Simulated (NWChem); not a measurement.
```csv
,SMILES,formula,geometry optimised at
A,[OH][Ga]([Cl])[Br],GaHOBrCl,PBE-D3(BJ)/def2-SVP
B,CC(C)(C)C,C5H12,PBE0/def2-SVP
C,O[Si](O)(Cl)Br,SiH2O2BrCl,PBE-D3(BJ)/def2-SVP
D,N[Si@@H](F)[SiH2]F,Si2NH5F2,B3LYP/6-31G* (spherical d)
```

**Question.** Rank by dipole moment, lowest first, as NWChem gives it at B3LYP/3-21G. Flexible species stand in one conformer each, which need not be the lowest.

**Answer.** B (0.00 D), A (1.61 D), D (2.04 D), C (3.25 D)
